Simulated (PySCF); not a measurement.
# Peak assignment

Geometry (Å), atoms numbered from 1 in this order:
```xyz
17

Hf   -0.271   -0.500   -1.499
C     0.339    0.536    0.692
C     1.208    1.752    0.709
C    -1.081    0.509    0.623
C    -1.509   -0.841    0.624
C    -0.357   -1.663    0.699
C     0.777   -0.816    0.738
H     2.176    1.558    0.225
H     1.404    2.069    1.746
H     0.727    2.593    0.188
H    -1.727    1.384    0.558
H    -2.539   -1.189    0.555
H    -0.347   -2.752    0.701
H     1.817   -1.139    0.781
Cl    1.952   -0.492   -2.296
Cl   -1.295    1.369   -2.509
Cl   -1.304   -2.379   -2.475
```

- GIAO KT2/pcSseg-1 (def2-TZVP on Hf) shieldings
- PBE0-D3(BJ)/def2-SVP geometry
- code: PySCF
- equivalent nuclei averaged, in vacuum, scalar relativity only through the core potential, one conformer

References, each an isolated molecule treated in the same way: $^{13}$C and $^{1}$H against TMS.

(1) Assign these signals to the numbered atoms. $^{13}$C{$^{1}$H} NMR (computed): δ 123.9 (C), 113.0 (CH), 110.0 (CH), 17.8 (CH3).

(2) Assign these signals to the numbered atoms. $^{1}$H NMR (300 MHz, computed): δ 6.43 (m, 2H), 6.35 (m, 2H), 2.38 (s, 3H).

Answers

(1) 
123.9 → C2, carbon bonded to 3 C, Hf
113.0 → C4/C7, carbon bonded to 2 C, Hf, H
110.0 → C5/C6, carbon bonded to 2 C, Hf, H
17.8 → C3, carbon bonded to C, 3 H

(2) 
6.43 → H11/H14, hydrogen on a carbon bonded to 2 C, Hf
6.35 → H12/H13, hydrogen on a carbon bonded to 2 C, Hf
2.38 → H8/H9/H10, hydrogen on a carbon bonded to C

H11/H14 and H12/H13 lie closer than the usual error of such a calculation, so a measured spectrum could show them in the other order.

Hf is described by an effective core potential, so it has no shielding of its own here; spin–orbit effects on the atoms bonded to it, which can be large, are absent, and the values of these neighbours are rough. Shifts are as computed, not scaled to solution data. Of 1211 compounds with measured shifts, 218 miss one by over three times the rms of a fit or turn the order of signals round; such compounds aren't used in these exercises. The averaged Cl atoms aren't alike in the static structure (σ from 519 to 557 ppm); the average presumes fast exchange among these sites. No couplings were computed; multiplicities are counted from neighbouring protons, with m where these are inequivalent, close in shift, in a saturated or five-membered ring or joined by F or P, and br s for small geminal =CH2 splittings.

The KT2/pcSseg-1 Hf:def2-TZVP NMR shielding run behind this (17 atoms in its input) needed 2.1 min on one thread of Arm Neoverse N1, with a peak memory of 1.2 GiB. The host was shared, so the time is rough.
